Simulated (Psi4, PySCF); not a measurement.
Psi4 was given this input:
```
memory 2 GB

molecule mol {
0 1
In    1.890962   -0.004881    0.010054
In   -1.889913    0.004712   -0.009136
Cl    0.004101    1.691396   -0.004087
C     2.476775   -0.008245    2.152260
H     2.945778   -0.957346    2.402569
H     1.573168    0.123747    2.744838
H     3.169306    0.806158    2.352076
C     2.504888   -0.004358   -2.124240
H     3.151695   -0.855016   -2.326504
H     3.031311    0.919056   -2.355580
H     1.603127   -0.075733   -2.729942
Cl   -0.003799   -1.691978   -0.002805
C    -2.497765    0.012194    2.126949
H    -3.208675   -0.788534    2.317135
H    -2.950329    0.969968    2.374702
H    -1.603493   -0.139346    2.728977
C    -2.489530    0.002205   -2.147251
H    -3.014954   -0.921288   -2.380643
H    -1.584527    0.072960   -2.748125
H    -3.135159    0.852796   -2.353631
}

set {
  basis sto-3g
  reference rhf
  scf_type pk
  puream true
  d_convergence 1e-8
}

energy('scf')
print_variables()
```

Write the same job for PySCF.

One answer among several that fit: 
```python
from pyscf import gto, scf

mol = gto.Mole()
mol.atom = '''
    In    1.89096185   -0.00488141    0.01005390
    In   -1.88991289    0.00471169   -0.00913593
    Cl    0.00410122    1.69139613   -0.00408697
    C     2.47677486   -0.00824460    2.15225982
    H     2.94577769   -0.95734626    2.40256904
    H     1.57316766    0.12374686    2.74483768
    H     3.16930646    0.80615790    2.35207604
    C     2.50488766   -0.00435761   -2.12423975
    H     3.15169461   -0.85501649   -2.32650427
    H     3.03131128    0.91905587   -2.35557973
    H     1.60312686   -0.07573299   -2.72994236
    Cl   -0.00379857   -1.69197759   -0.00280492
    C    -2.49776464    0.01219372    2.12694905
    H    -3.20867488   -0.78853406    2.31713529
    H    -2.95032858    0.96996773    2.37470186
    H    -1.60349268   -0.13934638    2.72897735
    C    -2.48952997    0.00220526   -2.14725077
    H    -3.01495375   -0.92128757   -2.38064291
    H    -1.58452721    0.07296042   -2.74812521
    H    -3.13515913    0.85279603   -2.35363062
'''
mol.basis = 'sto-3g'
mol.verbose = 3
mol.build()

mf = scf.RHF(mol)
mf.kernel()
```

Both were run: Psi4 gave -12431.832942 Eh and PySCF -12431.832942 Eh, 0.000 mEh apart.
